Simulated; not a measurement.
Harmonic frequencies (cm⁻¹) at PBE0-D4/def2-TZVP from the program: 123, 163, 213, 265, 313, 385, 534, 544, 641, 683, 755, 858, 934, 953, 1008, 1208, 1570, 2231, 2246, 2703, 3176.

Each molecule was computed in one conformer, which needn't be the lowest.

Which molecule is it?
A. `B[O][AlH][NH2]`
B. `O=C(O)O[SiH3]`
C. `SC1=C[Se][SiH2]1`
D. `OC1=C[SiH]1Cl`

C.

Wall-clock times of runs on species here: PBE0-D4/def2-TZVP vibrational analysis (4 runs), 1.9 to 5.2 min each. They ran on 2 to 4 threads of Arm Neoverse V1 or Intel Xeon Platinum 8259CL. Shared hosts; development build.
